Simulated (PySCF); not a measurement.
Species: FGe3H7.
Numbering: `[F:1][GeH2:2][GeH2:3][GeH3:4]` (hydrogens: H5, H6 on Ge2; H7, H8 on Ge3; H9, H10, H11 on Ge4)

Torsions of this conformer, `[F:1][GeH2:2][GeH2:3][GeH3:4]`: F1–Ge2–Ge3–Ge4 60°.

The closed-shell ground state was solved at several levels (PySCF, density fitting, gas phase). Geometry: GFN2-xTB, one conformer, isolated molecule. Relativistic effects, spin–orbit coupling among them, are left out although an element past zinc is present.

```json
{"level": "PBE0/pcSseg-1", "basis functions": "175", "HOMO (eV)": "-8.49", "LUMO (eV)": "-0.91", "gap (eV)": "7.58", "dipole (D)": "2.50"}
{"level": "PBE0/def2-SVPD", "basis functions": "193", "HOMO (eV)": "-8.43", "LUMO (eV)": "-0.99", "gap (eV)": "7.44", "dipole (D)": "2.61"}
```

(1) Estimate the row for B3LYP/pcJ-1 (pcSseg-1 on Ge), a basis of 220 functions; the other rows only guide the guess.

(2) Over all these levels, which gives the widest orbital gap and which the narrowest?

(3) How far do the dipole and the HOMO energy spread over the levels?

## Answers

(1) HOMO -8.25 eV, LUMO -1.11 eV, gap 7.14 eV, dipole 2.48 D.

(2) PBE0/pcSseg-1 (global hybrid, 25 % exact exchange) has the widest, 7.58 eV, and B3LYP/pcJ-1 (pcSseg-1 on Ge) (global hybrid, 20 % exact exchange) the narrowest, 7.14 eV. Functional and basis both differ between the two, so the spread mixes both effects.

(3) The dipole runs from 2.48 to 2.61 D (mean 2.53 D) and the HOMO from -8.49 to -8.25 eV.

Run times: 3 timed runs behind this (inputs of 11 atoms) needed 32 to 64 s of wall time each, on one thread of Arm Neoverse V1 (where recorded). For example: PBE0/pcSseg-1 NMR shielding, 32 s; TDDFT PBE0/def2-SVPD, 40 s. This isn't a like-for-like benchmark. Some hosts were shared with other jobs.
